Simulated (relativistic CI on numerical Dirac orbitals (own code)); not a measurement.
# Sensitivity of the levels of Cn LII to α and to the nuclear radius

Calculated at this level of theory: Dirac-Coulomb-Breit CI, KLI orbitals optimised for each configuration, derivatives by finite differences, unscaled Slater integrals, QED left out (own radial code, finite nucleus).

CI space (outside the closed core [Kr] 4d10): 4f¹⁴5s, 4f¹⁴5p, 4f¹⁴5d, 4f¹³5s², 4f¹⁴5f, 4f¹²5s5p², 4f¹³5s5p, 4f¹³5p². Levels of other configurations are missing.

With x = (α/α₀)² − 1 an excitation energy changes as ω = ω₀ + qx; K = 2q/ω₀ is the relative enhancement. Terms are leading LS components, so labels can repeat. The field-shift factor is F = δν/δ⟨r²⟩ for the transition from the lowest level.

Lowest level 4f¹⁴5s ²S1/2.

```tsv
Level	ω₀ (cm⁻¹)	q (cm⁻¹)	K	F (GHz/fm²)
4f¹⁴5p ²P°1/2	933827	231300	0.495	-27400
4f¹³5s² ²F°7/2	3172715	-5.319e+06	-3.35	36100
4f¹⁴5p ²P°3/2	3190648	4.178e+06	2.62	-35000
4f¹³5s² ²F°5/2	3475385	-5.045e+06	-2.9	36200
4f¹³5s5p ⁴D7/2	4005861	-5.117e+06	-2.55	8860
4f¹³5s5p ²G9/2	4072295	-5.098e+06	-2.5	8770
4f¹³5s5p ²G7/2	4074503	-5.09e+06	-2.5	8720
4f¹³5s5p ²D5/2	4078633	-5.093e+06	-2.5	8720
4f¹³5s5p ⁴G5/2	4310777	-4.841e+06	-2.25	8970
4f¹³5s5p ²G7/2	4377048	-4.822e+06	-2.2	8850
4f¹³5s5p ²D5/2	4382504	-4.81e+06	-2.2	8840
4f¹³5s5p ⁴F3/2	4385775	-4.762e+06	-2.17	8670
4f¹⁴5d ²D3/2	4574463	4.234e+06	1.85	-34800
```

At this charge energies of transitions that change n are usually good to better than 1 %, and those within a shell (Δn = 0) to a few per cent.
